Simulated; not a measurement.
Consider the ligand exchange at a B–O bond: `BO[SiH2]S[SiH3]` + `CC=N` → `BN=CC` + `O[SiH2]S[SiH3]`.

Isolated molecules relaxed with PBE0-D4/def2-TZVP; ΔE leaves out vibrations. CCSD(T)/CBS adds triple-zeta CCSD(T) − MP2 to the extrapolated MP2 energy (def2 sets, frozen cores). DFT in def2-TZVPP. One conformer a species, not always the lowest.

```json
{"species": "`BO[SiH2]S[SiH3]`", "ωB97M-V energy (Eh)": "-1081.54349"}
{"species": "`CC=N`", "ωB97M-V energy (Eh)": "-133.93857"}
{"species": "`BN=CC`", "ωB97M-V energy (Eh)": "-159.40293"}
{"species": "`O[SiH2]S[SiH3]`", "ωB97M-V energy (Eh)": "-1056.07432"}
```

Task: Work out ΔE.

Result: ΔE = (-159.40293) + (-1056.07432) − (-1081.54349) − (-133.93857) = 0.00481 Eh = +12.6 kJ/mol. CCSD(T)/CBS gives +15.9 kJ/mol.

Largest T1 diagnostic among the species: 0.015.

The D4 term adds +4.3 kJ/mol with B3LYP and +2.4 kJ/mol with PBE0; it sums over pairs of atoms, weighted by their polarisabilities, and B3LYP, whose exchange is more repulsive, gets the larger term. From PBE to PBE0 (25 % exact exchange), in def2-TZVPP and without D4, ΔE moves by +9.8 kJ/mol. In def2-TZVPP, CCSD(T) changes the Hartree–Fock value by −15.3 kJ/mol (the triples alone add −2.4 kJ/mol) and MP2 changes it by −17.9 kJ/mol.

B3LYP here is the variant with VWN-RPA as its local correlation; programs differ in this.

Wall times of runs on species here (8 to 12 atoms): PBE0-D4/def2-TZVPP single point (4 runs), 1.1 to 6 s each; CCSD(T)/def2-TZVPP single point (4 runs), 12 s to 4 min each. They ran on 2 to 4 threads of Arm Neoverse V1 or Arm Neoverse V2 (where recorded). Some hosts were shared, so the times are rough. The program was a development build.
